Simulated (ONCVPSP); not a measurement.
# Pseudopotential generation for beryllium: ONCV, PBE, non-relativistic.

Input for ONCVPSP 4.0.1:

```
# ATOM AND REFERENCE CONFIGURATION
# atsym  z   nc   nv     iexc    psfile
  Be 4.00    1    1        4      upf
#
#   n    l    f
    1    0    2.00
    2    0    2.00
#
# PSEUDOPOTENTIAL AND OPTIMIZATION
# lmax
    2
#
#   l,   rc,      ep,       ncon, nbas, qcut
    0    2.10    0.00    5    9    3.60
    1    2.20    0.38    4    7    3.80
    2    1.85    0.02    3    6    4.50
#
# LOCAL POTENTIAL
# lloc, lpopt,  rc(5),   dvloc0
    4    5    1.70    2.00
#
# VANDERBILT-KLEINMAN-BYLANDER PROJECTORs
# l, nproj, debl
    0    2    3.60
    1    3    1.50
    2    2    0.70
#
# MODEL CORE CHARGE
# icmod, fcfact, rcfact
    3    3.25    1.05
#
# LOG DERIVATIVE ANALYSIS
# epsh1, epsh2, depsh
   -2.00    5.00    0.02
#
# OUTPUT GRID
# rlmax, drl
    6.00    0.01
#
# TEST CONFIGURATIONS
# ncnf
    4
# nvcnf
#   n    l    f
    1
    2    0    1.00
#
    1
    2    0    1.50
#
    2
    2    0    1.00
    2    1    1.00
#
    2
    2    0    0.00
    2    1    2.00
#
```

Command:

```bash
oncvpspnr.x < Be.dat > Be.out
```

Output (shortened: citation, most of the input echo, consistency checks and plot data are left out):

```
ONCVPSP  (Optimized Norm-Conservinng Vanderbilt PSeudopotential)
scalar-relativistic version 4.0.1

#   n    l    f        energy (Ha)
    1    0    2.00    -3.9026103E+00
    2    0    2.00    -2.0612042E-01

Reference configufation results
  iterations    22
  all-electron total energy (Ha)   -1.46299454D+01

Begin loop to  construct optimized pseudo wave functions
and semi-local pseudopoentials for all angular momenta

   Wellstate for l =  0  n =  5
     eigenvalue =   3.3939
     asymptotic potential =   3.8939
     half-point radius =  4.0623

Calculating optimized projector #   1

 for l=   0

    Fraction of norm inside rc  0.376933
    Optimizing pswf for qcut=   3.60 a_B^-1,  ecut=   6.48 Ha
    Residual kinetic energy error=  3.05D-04 Ha

    Energy error per electron        Cutoff
         Ha          eV             Ha
         0.01000     0.27211        2.39
         0.00100     0.02721        5.20
         0.00010     0.00272       12.93
         0.00001     0.00027       45.14

Calculating optimized projector #   2

 for l=   0

    Fraction of norm inside rc  0.148668
    Optimizing pswf for qcut=   3.60 a_B^-1,  ecut=   6.48 Ha
    Residual kinetic energy error=  4.85D-02 Ha

    Energy error per electron        Cutoff
         Ha          eV             Ha
         0.01000     0.27211        8.28
         0.00100     0.02721       39.64
         0.00010     0.00272       62.32
         0.00001     0.00027       69.80

WARNING wellstate: moderately localized bound state found for n= 2 l=  1
WARNING scattering state with energy  0.05000000
WARNING will be used for the first projector

   Wellstate for l =  1  n =  3
     eigenvalue =   0.0500
     asymptotic potential =   0.5500
     half-point radius = 23.2063

   Wellstate for l =  1  n =  4
     eigenvalue =   1.5500
     asymptotic potential =   2.0500
     half-point radius =  4.4323

   Wellstate for l =  1  n =  5
     eigenvalue =   3.0500
     asymptotic potential =   3.5500
     half-point radius =  4.1895

Calculating optimized projector #   1

 for l=   1

    Fraction of norm inside rc  0.074443
    Optimizing pswf for qcut=   3.79 a_B^-1,  ecut=   7.19 Ha
    Residual kinetic energy error=  1.28D-04 Ha

    Energy error per electron        Cutoff
         Ha          eV             Ha
         0.01000     0.27211        2.25
         0.00100     0.02721        4.93
         0.00010     0.00272        7.63
         0.00001     0.00027       25.68

Calculating optimized projector #   2

 for l=   1

    Fraction of norm inside rc  0.190254
    Optimizing pswf for qcut=   3.79 a_B^-1,  ecut=   7.19 Ha
    Residual kinetic energy error=  1.21D-02 Ha

    Energy error per electron        Cutoff
         Ha          eV             Ha
         0.01000     0.27211        7.41
         0.00100     0.02721       16.06
         0.00010     0.00272       35.57
         0.00001     0.00027       41.63

Calculating optimized projector #   3

 for l=   1

    Fraction of norm inside rc  0.194498
    Optimizing pswf for qcut=   3.79 a_B^-1,  ecut=   7.19 Ha
    Residual kinetic energy error=  4.55D-02 Ha

    Energy error per electron        Cutoff
         Ha          eV             Ha
         0.01000     0.27211        9.54
         0.00100     0.02721       14.76
         0.00010     0.00272       44.29
         0.00001     0.00027       55.97

   Wellstate for l =  2  n =  3
     eigenvalue =   0.0200
     asymptotic potential =   0.5200
     half-point radius = 82.9451

   Wellstate for l =  2  n =  4
     eigenvalue =   0.7200
     asymptotic potential =   1.2200
     half-point radius =  6.4122

Calculating optimized projector #   1

 for l=   2

    Fraction of norm inside rc  0.000022
    Optimizing pswf for qcut=   4.49 a_B^-1,  ecut=  10.07 Ha
    Residual kinetic energy error=  9.33D-05 Ha

    Energy error per electron        Cutoff
         Ha          eV             Ha
         0.01000     0.27211        0.00
         0.00100     0.02721        0.08
         0.00010     0.00272        4.90

Calculating optimized projector #   2

 for l=   2

    Fraction of norm inside rc  0.069719
    Optimizing pswf for qcut=   4.49 a_B^-1,  ecut=  10.07 Ha
    Residual kinetic energy error=  2.54D-05 Ha

    Energy error per electron        Cutoff
         Ha          eV             Ha
         0.01000     0.27211        2.41
         0.00100     0.02721        4.74
         0.00010     0.00272        8.07
         0.00001     0.00027       11.46

Construct Vanderbilt / Kleinmman-Bylander projectors

B matrix Hermiticity error, ll=   0
   1   2    4.8202E-08

  Orthonormal projector coefficients  2.4959E+00 -6.9803E-01

B matrix Hermiticity error, ll=   1
   1   2    1.8162E-09
   1   3   -1.5800E-08
   2   3   -7.5253E-09

  Orthonormal projector coefficients -6.2070E+00 -2.5241E+00 -7.3724E-01

B matrix Hermiticity error, ll=   2
   1   2    9.4914E-12

  Orthonormal projector coefficients -1.8813E+00 -4.1869E-01

Model core correction analysis
  based on d2Exc/dn_idn_j

d2excae - all-electron derivatives

   -4.635649D-02

d2excps - pseudofunction derivatives with no core correction

   -4.797429D-02

rms 2nd derivative error    1.617798E-03

rmatch, rhocmatch    1.0271    0.2595

Teter function model core charge with specified parameters

d2excps - pseudofunction derivatives with core correction

   -4.804536D-02

rms 2nd derivative error    1.688872E-03

Pseudoatom total energy   -1.001152

Diagnostic tests using Vanderbilt-Kleinman-Bylander pseudopotentials
  1 or more projectors used as specified by nproj input data

   l    rcore       rmatch      e in        delta e   norm test  slope test

   0   2.1055991   2.1695296  -0.2061204   0.0000000   1.0000000   1.0000000
   0   2.1055991   2.1695296   3.3938796   0.0000001   1.0000000   1.0000000

   1   2.2088160   2.2758804   0.0500000  -0.0000000   1.0000000   1.0000000
   1   2.2088160   2.2758804   1.5500000   0.0000000   1.0000000   1.0000000
   1   2.2088160   2.2758804   3.0500000   0.0000001   0.9999999   0.9999999

   2   1.8570265   1.9134098   0.0200000  -0.0000214   0.9999985   0.9999985
   2   1.8570265   1.9134098   0.7200000  -0.0000186   0.9999974   0.9999974

 Testing for bound ghosts
   n   l    E NL Schr. Eq   E Basis Diag.   E Cutoff

   1   0       -0.206120       -0.199961     78.28

   2   1       -0.074211       -0.060408     61.86

 Testing for highly-localized positive-energy ghosts
       l    <radius>/rc     E Basis Diag.   E Cutoff

Test configuration 0

   n   l     f        eae           eps        diff
   1   0  2.0000   -3.90261027
   2   0  2.0000   -0.20612042   -0.20612042    0.00D+00

    Total energies and differences
      AE_ref= -1.46299454D+01  AE_tst= -1.46299454D+01  dif=  0.00D+00
      PS_ref= -1.00115191D+00  PS_tst= -1.00115191D+00  dif= -3.48D-11
      PSP excitation error=  3.48D-11

Test configuration 1

   n   l     f        eae           eps        diff
   1   0  2.0000   -4.32791301
   2   0  1.0000   -0.50339663   -0.50213066    1.27D-03

    Total energies and differences
      AE_ref= -1.46299454D+01  AE_tst= -1.42790255D+01  dif=  3.51D-01
      PS_ref= -1.00115191D+00  PS_tst= -6.50598330D-01  dif=  3.51D-01
      PSP excitation error=  3.66D-04

Test configuration 2

   n   l     f        eae           eps        diff
   1   0  2.0000   -4.10027285
   2   0  1.5000   -0.34898548   -0.34874263    2.43D-04

    Total energies and differences
      AE_ref= -1.46299454D+01  AE_tst= -1.44917606D+01  dif=  1.38D-01
      PS_ref= -1.00115191D+00  PS_tst= -8.63011458D-01  dif=  1.38D-01
      PSP excitation error=  4.44D-05

Test configuration 3

   n   l     f        eae           eps        diff
   1   0  2.0000   -3.95471532
   2   0  1.0000   -0.22649161   -0.22692311   -4.31D-04
   2   1  1.0000   -0.09316951   -0.09339726   -2.28D-04

    Total energies and differences
      AE_ref= -1.46299454D+01  AE_tst= -1.44972675D+01  dif=  1.33D-01
      PS_ref= -1.00115191D+00  PS_tst= -8.68367838D-01  dif=  1.33D-01
      PSP excitation error= -1.06D-04

Test configuration 4

psatom: WARNING lschvkbb convergence error n,l,iter=   2   1   2
ea(ii),et,emin,emax -6.370261E-01 -7.007287E-01 -7.007287E-01 -7.007287E-01
run_config: WARNING for fully non-local PS atom, stg. 2
 WARNING no output for configuration 5
```

oncvpspnr.x prints “scalar-relativistic version” in its banner although the run is non-relativistic.

The run took about 4 s on one core of a shared server CPU.
